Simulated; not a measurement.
Reactions of `[SiH3]C[CH2][InH2]`.

Gas-phase electronic energies from the program, PBE0-D4/def2-TZVP geometries. CBS: MP2 limit from def2 TZ/QZ plus the TZ coupled-cluster correction, frozen cores. This one scheme is used for every species. DFT in def2-TZVPP. def2 core potentials past Kr. For As, Br, Ge, In outer-core shells are correlated without core-valence functions, which leaves a few kJ/mol of doubt a bond. Scalar relativity is left out up to krypton. Each species was taken in one conformer, which may not be the lowest.

```tsv
reaction	ωB97M-V (kJ/mol)	B2PLYP (kJ/mol)	MP2/CBS(def2) (kJ/mol)	PBE-D4 (kJ/mol)	CCSD(T)/CBS(def2) (kJ/mol)
`[SiH3]C[CH2][InH2]` + `B1CO1` → `[InH2][B]1CO1` + `CC[SiH3]`	-30	-36	-19	-34	-24
`[SiH3]C[CH2][InH2]` + `[AsH3]` → `[SiH3]CC[AsH2]` + `[InH3]`	8	6	19	10	17
`[SiH3]C[CH2][InH2]` → `[CH3][InH][CH2][SiH3]`	-47	-56	-56	-46	-51
`[SiH3]C[CH2][InH2]` + `N=C=O` → `O=C=[N][InH2]` + `CC[SiH3]`	-103	-114	-102	-94	-102
`[SiH3]C[CH2][InH2]` + CH₃SH → `C[S][InH2]` + `CC[SiH3]`	-116	-125	-115	-120	-114
`[SiH3]C[CH2][InH2]` + H₂ → `C[CH2][InH2]` + SiH₄	-21	-33	-9	-18	-16
`[SiH3]C[CH2][InH2]` + `[OH][Al]([OH])[Br]` → `[OH][Al]([Br])[O][SiH3]` + `C[CH2][InH2]`	-104	-117	-102	-90	-103
`[SiH3]C[CH2][InH2]` + `OCS` → `OCSC[SiH3]` + `[CH3][InH2]`	-23	-26	-18	-26	-17
`[SiH3]C[CH2][InH2]` + `[OH][GeH3]` → `[GeH3][O][CH2][InH2]` + `C[SiH3]`	51	44	67	48	60
`[SiH3]C[CH2][InH2]` + `B[SiH](O)[SiH3]` → `B[SiH]([SiH3])O[SiH3]` + `C[CH2][InH2]`	-102	-113	-100	-89	-100
```

Largest T1 diagnostic: 0.018, for `N=C=O`.

Wall times of runs on species here (2 to 14 atoms): PBE-D4/def2-TZVPP single point (25 runs), 0.1 to 5.5 s each; B97M-V/def2-TZVPP single point (22 runs), 0.15 to 21 s each; PBE0-D4/def2-TZVP relaxation (25 runs), 0.15 s to 1.9 min each; PBE0-D4/def2-TZVP vibrational analysis (22 runs), 0.15 s to 4.1 min each. They ran on 2 to 4 threads of various Arm Neoverse and Intel Xeon processors (where recorded). Some hosts were shared, and the program was a development build.
